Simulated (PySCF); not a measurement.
Isomers C6H15OPSi:

A. `InChI=1S/C6H15OPSi/c1-5-3-2-4-8(7)6(5)9/h5-6,8H,2-4H2,1,9H3/t5-,6-/m1/s1`
B. `C1[SiH2]CCP(CC)(=O)C1`
C. SMILES C[SiH](C)P1CCOCC1
D. `C[Si@H]1CC[P@@](C)(=O)CC1`

Spectrum 1. $^{13}$C{$^{1}$H} NMR (computed): δ 31.1 (CH2), 27.0 (CH2), 8.8 (CH3), 4.0 (CH2).

Spectrum 2. $^{13}$C{$^{1}$H} NMR (computed): δ 30.6 (CH2), 20.1 (CH3), 7.4 (CH2), -4.5 (CH3).

Spectrum 3. $^{13}$C{$^{1}$H} NMR (computed): δ 40.7 (CH2), 34.2 (CH2), 32.9 (CH), 31.0 (CH), 20.8 (CH3), 16.3 (CH2).

Spectrum 4. $^{13}$C{$^{1}$H} NMR (computed): δ 72.2 (CH2), 23.5 (CH2), -4.6 (CH3).

Equivalent nuclei averaged, a single conformation, non-relativistic Hamiltonian, isolated molecule. Geometry: GFN2-xTB; shieldings: GIAO PBE0/pcSseg-1; PySCF 2.14.

Referencing at the same level of theory: TMS for $^{13}$C (σ = 186.93 ppm). Splittings of carbon signals by F and P are missing where no couplings were computed. Shifts are as computed. Against solution values, carbons near 30 ppm lie about +3 ppm off and those near 130 ppm about +5 ppm. Of 1211 compounds with measured shifts, 218 miss one by over three times the rms of a fit or turn the order of signals round; such compounds aren't used in these exercises.

Which spectrum belongs to which compound?

Answers

1–B, 2–D, 3–A, 4–C.

- Spectrum 1 (B): 4 $^{13}$C signals; δC 8.8 is a methyl carbon; δC 4.0 is an sp3 CH2 bonded to Si.
- Spectrum 2 (D): 4 $^{13}$C signals; δC 7.4 is an sp3 CH2 bonded to Si; δC -4.5 is a methyl carbon bonded to Si.
- Spectrum 3 (A): 6 $^{13}$C signals; δC 40.7 is an sp3 CH2 in a ring; δC 32.9 is an sp3 CH in a ring.
- Spectrum 4 (C): 3 $^{13}$C signals; δC 72.2 is an sp3 CH2 bonded to O; δC -4.6 is a methyl carbon bonded to Si.

Cost: 4 timed runs behind this (PBE0/pcSseg-1 NMR shielding; inputs of 24 atoms) needed 59 s to 3.3 min of wall time each, on one thread of Arm Neoverse V1 or Arm Neoverse V2 (where recorded). Some hosts were shared with other jobs.
